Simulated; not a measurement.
Reactions of `[AlH2][O][GaH2]`.

Isolated molecules relaxed with PBE0-D4/def2-TZVP; ΔE leaves out vibrations. CCSD(T)/CBS adds triple-zeta CCSD(T) − MP2 to the extrapolated MP2 energy (def2 sets, frozen cores). This one scheme is used for every species. Functionals use def2-TZVPP. For Ga outer-core shells are correlated without core-valence functions, which leaves a few kJ/mol of doubt a bond. Scalar relativity is left out up to krypton. One conformer a species, not always the lowest.

```json
{"reaction": "`[AlH2][O][GaH2]` + `CN(C)C` → `C[N](C)[GaH2]` + `C[O][AlH2]`", "HF/CBS(def2) (eV)": "0.85", "PBE-D4 (eV)": "0.61"}
{"reaction": "`[AlH2][O][GaH2]` + `N=CS` → `[AlH2]/[N]=C\\S` + `[OH][GaH2]`", "HF/CBS(def2) (eV)": "0.77", "PBE-D4 (eV)": "0.50"}
{"reaction": "`[AlH2][O][GaH2]` + `N=C(N)O` → `N=C(O)[NH][AlH2]` + `[OH][GaH2]`", "HF/CBS(def2) (eV)": "0.62", "PBE-D4 (eV)": "0.39"}
{"reaction": "`[AlH2][O][GaH2]` + `F[SiH2]N[SiH3]` → `F[SiH2][N]([SiH3])[GaH2]` + `[OH][AlH2]`", "HF/CBS(def2) (eV)": "0.42", "PBE-D4 (eV)": "0.17"}
{"reaction": "`[AlH2][O][GaH2]` + `CBN` → `C[B](N)[GaH2]` + `[OH][AlH2]`", "HF/CBS(def2) (eV)": "1.38", "PBE-D4 (eV)": "0.95"}
{"reaction": "`[AlH2][O][GaH2]` + `CCC(=O)O` → `O=[C](O)[GaH2]` + `CC[O][AlH2]`", "HF/CBS(def2) (eV)": "1.88", "PBE-D4 (eV)": "1.57"}
{"reaction": "`[AlH2][O][GaH2]` + `BNCS` → `[AlH2][NH]CS` + `B[O][GaH2]`", "HF/CBS(def2) (eV)": "0.69", "PBE-D4 (eV)": "0.69"}
{"reaction": "`[AlH2][O][GaH2]` + `BN` → `B[NH][GaH2]` + `[OH][AlH2]`", "HF/CBS(def2) (eV)": "0.53", "PBE-D4 (eV)": "0.42"}
{"reaction": "`[AlH2][O][GaH2]` + ethylmethylamine → `CC[N](C)[AlH2]` + `[OH][GaH2]`", "HF/CBS(def2) (eV)": "0.95", "PBE-D4 (eV)": "0.52"}
{"reaction": "`[AlH2][O][GaH2]` + H₂ → `[AlH3]` + `[OH][GaH2]`", "HF/CBS(def2) (eV)": "1.36", "PBE-D4 (eV)": "1.34"}
```

Problem. Give the CCSD(T)/CBS values in the same order. (An estimate is asked.)

Solution. The program gave: 0.69, 0.64, 0.44, 0.15, 1.07, 1.76, 0.74, 0.39, 0.62, 1.43 eV.

Largest T1 diagnostic: 0.017, for `O=[C](O)[GaH2]`.

Wall-clock times of runs on species here (2 to 15 atoms): PBE-D4/def2-TZVPP single point (26 runs), 0.1 to 9.6 s each on 2 to 4 threads, plus one NVIDIA H100 GPU for one of the runs; PBE0-D4/def2-TZVP vibrational analysis (23 runs), 0.15 s to 5.3 min each on 2 to 4 threads, plus one NVIDIA H100 GPU for one of the runs. They ran on various AMD EPYC, Arm Neoverse and Intel Xeon processors (where recorded). Some hosts and some GPUs were shared with other jobs. The program was a development build.
